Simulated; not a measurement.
A nudged elastic band was laid between two geometries of CH₇GaO (10 atoms, charge 0, multiplicity 1).

Level of theory: RKS B3LYP-D4/def2-SVP.

```
movable images  : 7
climbing image  : yes
spring          : 5.0 eV/Å²
optimiser       : quadratic models (default)
start path      : through a guess of the saddle point
force threshold : 0.03 eV/Å
iteration limit : 60
end points      : relaxed
```

Image 0:

```xyz
10
Properties=species:S:1:pos:R:3
Ga -0.041 0.165 0.167
H -0.209 0.517 1.708
H 1.343 0.463 -0.530
C -1.693 0.002 -0.943
H -2.515 -0.501 -0.404
H -2.059 1.007 -1.212
H -1.510 -0.537 -1.887
O 0.193 -2.013 0.508
H -0.637 -2.460 0.282
H 0.339 -2.192 1.449
```

Image 8:

```xyz
10
Properties=species:S:1:pos:R:3
Ga -0.245 -0.070 -0.670
H 1.234 -1.872 3.477
H 1.083 0.717 -0.916
C -1.960 0.049 -1.643
H -2.697 -0.681 -1.276
H -2.383 1.061 -1.528
H -1.799 -0.119 -2.720
O -0.101 -1.215 0.718
H -0.892 -1.736 0.910
H 0.971 -1.682 2.785
```

Q: Which bonds break or form, and what moves?

A: Bonds broken: Ga1–H2, O8–H10. Bonds formed: H2–H10. CH7GaO becomes CH5GaO + H2.

Q: What energy profile does the band end with?

A: It converged. The highest image is number 2 of 0 to 8, 0.96 eV above the first end and 0.92 eV above the last; the last end lies 0.04 eV above the first. A vibrational analysis at the climbing image gives one clearly imaginary mode, 1181i cm⁻¹: a first-order saddle point. The orbitals stay closed-shell, which can raise the energy where a bond breaks towards radicals; this wasn't checked here.

```tsv
image	path coordinate (Å)	energy (eV)	Ga1–H2 (Å)	O8–H10 (Å)	H2–H10 (Å)
0	0.00	0.00	1.59	0.97	2.78
1	0.88	0.09	1.61	0.97	2.04
2	1.75	0.96	1.89	1.30	1.01
3	2.69	0.13	2.59	2.25	0.77
4	3.64	0.06	3.44	2.53	0.76
5	4.58	0.05	4.00	2.46	0.76
6	5.52	0.05	4.37	2.42	0.76
7	6.47	0.04	4.61	2.39	0.76
8	7.41	0.04	4.76	2.38	0.76
```

Q: What is the geometry of the highest image?

A: 
```xyz
10
Properties=species:S:1:pos:R:3
Ga 0.044 -0.224 -0.160
H -0.192 -0.153 1.709
H 1.440 0.397 -0.476
C -1.720 0.020 -1.008
H -2.475 -0.645 -0.559
H -2.061 1.060 -0.880
H -1.669 -0.186 -2.089
O 0.297 -2.038 0.618
H -0.436 -2.658 0.491
H -0.017 -1.120 1.490
```

Q: What are the harmonic wavenumbers there?

A: 1181i, 58, 153, 283, 460, 528, 552, 569, 626, 729, 738, 761, 781, 1226, 1367, 1432, 1433, 1686, 1841, 1993, 3031, 3124, 3130, 3812 cm⁻¹.

The run took 5.5 min on 2 threads of Arm Neoverse V1 (shared host), peak memory 0.2 GiB.
